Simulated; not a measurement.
The gradient vanishes at this geometry of RuH4.

```xyz
5

Ru     0.0000     0.0000     0.0000
H     -0.0193     0.0116     1.5527
H      1.4703    -0.0073    -0.4995
H     -0.7225     1.2657    -0.5361
H     -0.7285    -1.2700    -0.5172
```
Charge 0, spin multiplicity 1.

Question: Minimum or saddle, according to r2SCANh/def2-TZVP with def2 ECPs, unrestricted as run?

Answer: Minimum. Modes (cm⁻¹): 802, 802, 802, 984, 984, 2192, 2192, 2192, 2227. No other multiplicity that converged ends lower. At this point <S²> = 0.00. Spin–orbit coupling is left out, which matters for heavy atoms.
